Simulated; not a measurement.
Steps of a relaxation of CH₅AlOSi (`[AlH2][CH]1O[SiH2]1`) with RKS PBE0-D4/def2-TZVP.

```sh
$ dft run in.yaml --threads 2 --pin off --events-out ev --progress --plain --max-ram 4352MiB
```

```yaml
crystal:
  periodic: [false, false, false]
  atoms:
    - {symbol: Al, position_ang: [-1.098066, 1.345722, 0.188133]}
    - {symbol: C, position_ang: [0.625215, 0.430005, 0.222490]}
    - {symbol: O, position_ang: [1.247133, -0.025584, -1.057547]}
    - {symbol: Si, position_ang: [0.590758, -1.373968, -0.250801]}
    - {symbol: H, position_ang: [-1.971284, 1.300573, -1.151519]}
    - {symbol: H, position_ang: [-1.647959, 1.982655, 1.551357]}
    - {symbol: H, position_ang: [1.387758, 0.640732, 1.005945]}
    - {symbol: H, position_ang: [-0.605133, -2.011083, -0.882148]}
    - {symbol: H, position_ang: [1.560076, -2.335352, 0.356989]}
basis:
  gaussian: {orbitals: def2-TZVP}
hamiltonian: {xc: pbe0, dispersion: d4}
relax: {f_tol: 0.005, max_steps: 150}
```

Positions (Å) and forces (eV/Å) along the path, 10 of 10 steps:

```xyz
9
step=1 energy=-17630.5750 eV
Al   -1.098    1.346    0.188    0.079   -0.070   -0.006
C     0.625    0.430    0.222    0.153   -0.376    0.124
O     1.247   -0.026   -1.058   -0.495   -0.872    0.732
Si    0.591   -1.374   -0.251    0.419    1.181   -0.325
H    -1.971    1.301   -1.152    0.108    0.014    0.169
H    -1.648    1.983    1.551    0.073   -0.070   -0.164
H     1.388    0.641    1.006   -0.394   -0.123   -0.473
H    -0.605   -2.011   -0.882    0.266    0.125    0.113
H     1.560   -2.335    0.357   -0.208    0.191   -0.171
9
step=2 energy=-17630.6186 eV
Al   -1.095    1.339    0.187    0.069   -0.030   -0.001
C     0.615    0.424    0.226    0.034   -0.243    0.021
O     1.240   -0.037   -1.045   -0.313   -0.568    0.399
Si    0.588   -1.365   -0.240    0.333    0.809   -0.310
H    -1.961    1.302   -1.141    0.012    0.003    0.020
H    -1.636    1.976    1.539    0.012   -0.005   -0.018
H     1.373    0.640    0.992   -0.135   -0.036   -0.133
H    -0.588   -2.002   -0.878    0.045    0.028    0.042
H     1.553   -2.325    0.342   -0.057    0.043   -0.020
9
step=3 energy=-17630.6350 eV
Al   -1.093    1.336    0.186    0.011    0.003    0.006
C     0.605    0.412    0.229   -0.090   -0.018    0.083
O     1.230   -0.048   -1.039    0.059   -0.024   -0.096
Si    0.598   -1.355   -0.248    0.003    0.055   -0.019
H    -1.959    1.303   -1.140   -0.006    0.005   -0.009
H    -1.625    1.980    1.535   -0.004    0.008    0.006
H     1.357    0.628    0.991    0.033    0.029    0.019
H    -0.581   -1.992   -0.870   -0.011   -0.032   -0.001
H     1.556   -2.311    0.340    0.005   -0.026    0.010
9
step=4 energy=-17630.6332 eV rejected
Al   -1.093    1.332    0.192   -0.031    0.046   -0.020
C     0.599    0.400    0.240   -0.046    0.071   -0.003
O     1.231   -0.047   -1.034   -0.016   -0.060   -0.122
Si    0.596   -1.361   -0.256    0.127    0.050    0.078
H    -1.955    1.311   -1.137   -0.009   -0.006   -0.005
H    -1.625    1.988    1.536   -0.001    0.000    0.010
H     1.358    0.655    0.982    0.002   -0.088    0.082
H    -0.576   -2.009   -0.880   -0.019    0.007    0.000
H     1.553   -2.316    0.340   -0.006   -0.020   -0.019
9
step=5 energy=-17630.6360 eV
Al   -1.094    1.339    0.188   -0.007    0.006   -0.005
C     0.599    0.406    0.235   -0.043   -0.003    0.037
O     1.229   -0.048   -1.040    0.021   -0.005   -0.049
Si    0.601   -1.358   -0.252    0.018    0.019    0.009
H    -1.959    1.311   -1.139    0.000    0.003   -0.002
H    -1.626    1.989    1.535    0.002    0.004    0.002
H     1.354    0.635    0.991    0.011   -0.010    0.006
H    -0.576   -2.004   -0.871   -0.006   -0.007    0.002
H     1.559   -2.315    0.337    0.003   -0.007    0.001
9
step=6 energy=-17630.6363 eV
Al   -1.094    1.343    0.188   -0.023    0.002    0.016
C     0.591    0.398    0.243   -0.040   -0.005    0.032
O     1.217   -0.043   -1.040    0.051   -0.013   -0.044
Si    0.604   -1.361   -0.254   -0.010    0.013    0.005
H    -1.957    1.314   -1.140    0.002    0.006   -0.004
H    -1.623    2.006    1.530   -0.002    0.007   -0.001
H     1.348    0.625    0.998    0.015    0.001   -0.006
H    -0.571   -2.016   -0.869    0.000   -0.005    0.002
H     1.573   -2.314    0.326    0.007   -0.006   -0.001
9
step=7 energy=-17630.6360 eV rejected
Al   -1.105    1.337    0.196    0.018    0.078   -0.021
C     0.580    0.387    0.250   -0.004   -0.032    0.002
O     1.208   -0.042   -1.042    0.003    0.008    0.020
Si    0.611   -1.367   -0.257   -0.009   -0.013    0.004
H    -1.952    1.335   -1.143   -0.009   -0.021    0.013
H    -1.622    2.033    1.527   -0.007   -0.028    0.000
H     1.339    0.619    1.001    0.000    0.002   -0.016
H    -0.561   -2.033   -0.864    0.005    0.002    0.000
H     1.591   -2.315    0.316    0.003    0.004   -0.004
9
step=8 energy=-17630.6366 eV
Al   -1.096    1.346    0.192   -0.021    0.005   -0.008
C     0.586    0.393    0.246   -0.001   -0.001    0.010
O     1.213   -0.045   -1.042    0.007   -0.001   -0.006
Si    0.607   -1.364   -0.254    0.003   -0.004   -0.007
H    -1.954    1.328   -1.141    0.004    0.000   -0.002
H    -1.631    2.014    1.529    0.008    0.001    0.007
H     1.347    0.623    0.996    0.002    0.001    0.001
H    -0.567   -2.025   -0.864   -0.002   -0.002    0.002
H     1.582   -2.315    0.320    0.001    0.000    0.003
9
step=9 energy=-17630.6367 eV
Al   -1.099    1.347    0.190   -0.001    0.002    0.003
C     0.582    0.389    0.246   -0.009    0.014    0.011
O     1.217   -0.045   -1.039    0.003   -0.004   -0.007
Si    0.610   -1.367   -0.256    0.003   -0.004   -0.001
H    -1.964    1.329   -1.137    0.002   -0.002   -0.009
H    -1.619    2.025    1.528    0.000    0.001    0.007
H     1.338    0.621    1.000    0.002   -0.003   -0.005
H    -0.560   -2.030   -0.871   -0.002   -0.002    0.000
H     1.584   -2.315    0.323    0.002   -0.002    0.001
9
step=10 energy=-17630.6367 eV
Al   -1.100    1.347    0.191    0.003   -0.002   -0.004
C     0.581    0.389    0.247    0.004    0.000   -0.002
O     1.213   -0.044   -1.041   -0.004   -0.001    0.003
Si    0.609   -1.367   -0.255    0.002    0.003    0.000
H    -1.956    1.331   -1.142   -0.002    0.002    0.003
H    -1.623    2.021    1.530   -0.002    0.000    0.000
H     1.341    0.622    0.998   -0.001   -0.002    0.000
H    -0.562   -2.031   -0.866    0.000   -0.001    0.000
H     1.586   -2.315    0.320    0.000    0.001    0.000
```

Hardware: 2 threads of an Arm Neoverse V1 on a shared host. Wall time 43 s, peak host memory 0.37 GiB.
